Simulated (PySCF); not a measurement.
**Nonlinear optical response: SMILES C1=CC=CN(SC)B1, C$_{5}$H$_{8}$BNS**

Geometry (Å), atoms numbered from 1 in this order:
```xyz
16

C    -2.783   -0.398   -0.148
S    -1.702    0.213   -1.473
N    -0.178    0.122   -0.651
B     0.515   -1.110   -0.488
C     1.828   -1.008    0.256
C     2.262    0.205    0.700
C     1.494    1.369    0.476
C     0.310    1.299   -0.184
H    -3.789   -0.415   -0.555
H    -2.470   -1.399    0.132
H    -2.734    0.274    0.704
H     0.034   -2.086   -0.919
H     2.454   -1.871    0.448
H     3.199    0.312    1.233
H     1.846    2.326    0.830
H    -0.294    2.177   -0.370
```

The calculation used quadratic response LC-wPBE/def2-SVPD first hyperpolarisability, Taylor convention, gas phase in PySCF. Geometry: GFN2-xTB.

(1) Give β for the processes computed.

(2) Which lowest excitations, dipole and polarisabilities go with it?

## Answers

(1) In au, Taylor convention; the vector part is βᵢ = ⅓ Σⱼ (βᵢⱼⱼ + βⱼᵢⱼ + βⱼⱼᵢ); β∥ is 3/5 of the vector part along the dipole, the dipole points from − to +:
```tsv
process	λ (nm)	β vector norm	β∥	β HRS	depolarisation ratio
static β(0;0,0)	∞	132.7	52.0	51.2	6.61
second harmonic β(−2ω;ω,ω)	1550	144.6	59.7	55.8	6.30
Pockels β(−ω;ω,0)	1550	136.4	54.4	–	–
second harmonic β(−2ω;ω,ω)	1064	162.1	70.8	62.8	5.78
Pockels β(−ω;ω,0)	1064	140.8	57.3	–	–
second harmonic β(−2ω;ω,ω)	694.3	250.8	120.2	99.8	3.91
Pockels β(−ω;ω,0)	694.3	154.2	65.8	–	–
```

(2) S1 5.09 eV (f = 0.159); S2 5.24 eV (f = 0.005); S3 6.24 eV (f = 0.007); dipole 2.00 D; isotropic α 97.2 au static, 97.8 au at 1550 nm, 98.4 au at 1064 nm, 99.4 au at 775 nm, 100.0 au at 694.3 nm, 102.2 au at 532 nm, 111.6 au at 347.1 nm.

Run time: the PySCF run behind this (16 atoms in its input) took 35 s of wall time on one thread of AMD EPYC 9R45, with a peak memory of 0.95 GiB. The host was shared, so the time is rough.
